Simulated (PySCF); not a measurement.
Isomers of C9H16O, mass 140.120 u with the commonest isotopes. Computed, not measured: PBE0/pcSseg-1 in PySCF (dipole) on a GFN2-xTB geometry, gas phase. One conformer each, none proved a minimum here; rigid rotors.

**Question.** Order these by out-of-plane moment Σ m c² = (Ia + Ib − Ic)/2, smallest first.
A. `[CH3:1][CH:2]1[CH2:3][C:4](=[CH:5][O:6][CH:7]([CH3:8])[CH3:9])[CH2:10]1` with C4–C5–O6–C7 -161°, C5–O6–C7–C8 -166°
B. `[CH3:1][CH2:2][C:3](=[O:4])[CH2:5][CH:6]1[CH2:7][CH2:8][CH2:9][CH2:10]1` with C1–C2–C3–O4 2°, C2–C3–C5–C6 -171°, C3–C5–C6–C7 69°, C5–C6–C7–C8 163°, C6–C7–C8–C9 -24°, C7–C8–C9–C10 -2°, C8–C9–C10–C6 26°
C. `[CH3:1][CH2:2][O:3][C@H:4]1[CH2:5][C@H:6]2[CH2:7][C@H:8]([CH2:9]2)[CH2:10]1` with C1–C2–O3–C4 -176°, C2–O3–C4–C5 84°
D. `[OH:1][C@@H:2]1[CH2:3][CH2:4][C@@H:5]2[CH2:6][CH2:7][CH2:8][C@@H:9]2[CH2:10]1` with H–O1–C2–C3 -54°, O1–C2–C3–C4 -178°, C2–C3–C4–C5 54°, C3–C4–C5–C6 71°, C4–C5–C6–C7 -157°
E. `[CH2:1]=[CH:2][C:3]1([CH2:4][OH:5])[CH2:6][CH2:7][CH2:8][CH2:9][CH2:10]1` with C1–C2–C3–C4 -98°, C2–C3–C4–O5 63°, C3–C4–O5–H -52°, C2–C3–C6–C7 171°, C3–C6–C7–C8 -55°, C6–C7–C8–C9 58°, C7–C8–C9–C10 -58°

**Answer.** B (34.53 u·Å²), A (43.24 u·Å²), D (60.09 u·Å²), C (77.70 u·Å²), E (113.67 u·Å²).

**Question.** Order these by rotational constant B, largest first.
A. `[CH3:1][CH2:2][C:3](=[O:4])[CH2:5][CH:6]1[CH2:7][CH2:8][CH2:9][CH2:10]1` with C1–C2–C3–O4 2°, C2–C3–C5–C6 -171°, C3–C5–C6–C7 69°, C5–C6–C7–C8 163°, C6–C7–C8–C9 -24°, C7–C8–C9–C10 -2°, C8–C9–C10–C6 26°
B. `[CH2:1]=[CH:2][C:3]1([CH2:4][OH:5])[CH2:6][CH2:7][CH2:8][CH2:9][CH2:10]1` with C1–C2–C3–C4 -98°, C2–C3–C4–O5 63°, C3–C4–O5–H -52°, C2–C3–C6–C7 171°, C3–C6–C7–C8 -55°, C6–C7–C8–C9 58°, C7–C8–C9–C10 -58°
C. `[OH:1][C@@H:2]1[CH2:3][CH2:4][C@@H:5]2[CH2:6][CH2:7][CH2:8][C@@H:9]2[CH2:10]1` with H–O1–C2–C3 -54°, O1–C2–C3–C4 -178°, C2–C3–C4–C5 54°, C3–C4–C5–C6 71°, C4–C5–C6–C7 -157°
D. `[CH3:1][CH:2]1[CH2:3][C:4](=[CH:5][O:6][CH:7]([CH3:8])[CH3:9])[CH2:10]1` with C4–C5–O6–C7 -161°, C5–O6–C7–C8 -166°
E. `[CH3:1][CH2:2][O:3][C@H:4]1[CH2:5][C@H:6]2[CH2:7][C@H:8]([CH2:9]2)[CH2:10]1` with C1–C2–O3–C4 -176°, C2–O3–C4–C5 84°

**Answer.** C (1037 MHz), B (1002 MHz), E (812.2 MHz), A (588.4 MHz), D (511.1 MHz).

**Question.** Order these by rotational constant C, largest first.
A. `[CH2:1]=[CH:2][C:3]1([CH2:4][OH:5])[CH2:6][CH2:7][CH2:8][CH2:9][CH2:10]1` with C1–C2–C3–C4 -98°, C2–C3–C4–O5 63°, C3–C4–O5–H -52°, C2–C3–C6–C7 171°, C3–C6–C7–C8 -55°, C6–C7–C8–C9 58°, C7–C8–C9–C10 -58°
B. `[CH3:1][CH:2]1[CH2:3][C:4](=[CH:5][O:6][CH:7]([CH3:8])[CH3:9])[CH2:10]1` with C4–C5–O6–C7 -161°, C5–O6–C7–C8 -166°
C. `[CH3:1][CH2:2][C:3](=[O:4])[CH2:5][CH:6]1[CH2:7][CH2:8][CH2:9][CH2:10]1` with C1–C2–C3–O4 2°, C2–C3–C5–C6 -171°, C3–C5–C6–C7 69°, C5–C6–C7–C8 163°, C6–C7–C8–C9 -24°, C7–C8–C9–C10 -2°, C8–C9–C10–C6 26°
D. `[OH:1][C@@H:2]1[CH2:3][CH2:4][C@@H:5]2[CH2:6][CH2:7][CH2:8][C@@H:9]2[CH2:10]1` with H–O1–C2–C3 -54°, O1–C2–C3–C4 -178°, C2–C3–C4–C5 54°, C3–C4–C5–C6 71°, C4–C5–C6–C7 -157°
E. `[CH3:1][CH2:2][O:3][C@H:4]1[CH2:5][C@H:6]2[CH2:7][C@H:8]([CH2:9]2)[CH2:10]1` with C1–C2–O3–C4 -176°, C2–O3–C4–C5 84°

**Answer.** A (948.1 MHz), D (859.0 MHz), E (791.6 MHz), C (546.4 MHz), B (489.3 MHz).

| SMILES | point group | Ia (u·Å²) | Ib (u·Å²) | Ic (u·Å²) | κ | μa (D) | μb (D) | μc (D) |
| --- | --- | --- | --- | --- | --- | --- | --- | --- |
| C=CC1(CO)CCCCC1 | C1 | 255.95 | 504.44 | 533.05 | -0.90 | 0.34 | 1.51 | 0.27 |
| CCC(=O)CC1CCCC1 | C1 | 135.06 | 858.95 | 924.95 | -0.97 | 0.14 | 2.17 | 1.24 |
| O[C@@H]1CC[C@@H]2CCC[C@@H]2C1 | C1 | 221.17 | 487.33 | 588.33 | -0.75 | 0.03 | 1.49 | 0.72 |
| CC1CC(=COC(C)C)C1 | C1 | 130.49 | 988.79 | 1032.80 | -0.99 | 0.75 | 0.97 | 0.13 |
| CCO[C@H]1C[C@H]2C[C@H](C2)C1 | C1 | 171.59 | 622.26 | 638.46 | -0.98 | 0.31 | 0.46 | 0.95 |

Timing: 5 timed runs behind this (PBE0/pcSseg-1 NMR shielding; inputs of 26 atoms) needed 56 to 99 s of wall time each (median 59 s), on one thread of Arm Neoverse N1 or Arm Neoverse V2 (where recorded). Some hosts were shared with other jobs, which can slow a run.
